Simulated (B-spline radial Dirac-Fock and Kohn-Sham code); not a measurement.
Magnetic form factor of the 6d shell of Cm³⁺

System: the Cm³⁺ ion, [Rn] 5f5 6d2 (an excited configuration).

Model: configuration-average Dirac-Fock orbitals. Program: a radial B-spline solver. ⟨j_K⟩ is the integral of the 6d radial density with the spherical Bessel function j_K(4πsr), s = sin θ/λ.

| s (Å⁻¹) | ⟨j0⟩ | ⟨j2⟩ | ⟨j4⟩ |
| --- | --- | --- | --- |
| 0 | 1.0000 | 0.0000 | 0.0000 |
| 0.05 | 0.8974 | 0.0402 | 0.0006 |
| 0.1 | 0.6441 | 0.1304 | 0.0084 |
| 0.15 | 0.3576 | 0.2096 | 0.0314 |
| 0.2 | 0.1338 | 0.2370 | 0.0665 |
| 0.25 | 0.0059 | 0.2119 | 0.1004 |
| 0.3 | -0.0419 | 0.1575 | 0.1210 |
| 0.35 | -0.0421 | 0.0984 | 0.1242 |
| 0.4 | -0.0228 | 0.0497 | 0.1126 |
| 0.45 | -0.0012 | 0.0167 | 0.0924 |
| 0.5 | 0.0150 | -0.0016 | 0.0694 |
| 0.6 | 0.0264 | -0.0088 | 0.0294 |
| 0.7 | 0.0199 | 0.0000 | 0.0062 |
| 0.8 | 0.0091 | 0.0089 | -0.0022 |
| 0.9 | 0.0009 | 0.0131 | -0.0021 |
| 1 | -0.0029 | 0.0127 | 0.0013 |
| 1.1 | -0.0033 | 0.0098 | 0.0049 |
| 1.2 | -0.0017 | 0.0062 | 0.0072 |
| 1.4 | 0.0023 | 0.0007 | 0.0077 |
| 1.6 | 0.0042 | -0.0011 | 0.0050 |

Radial moments of the shell: ⟨r²⟩ = 5.848, ⟨r⁴⟩ = 52.60, ⟨r⁶⟩ = 686.6 in powers of bohr.

Values without a named source are computed, but for edge energies of neutral atoms, which are taken from tables.
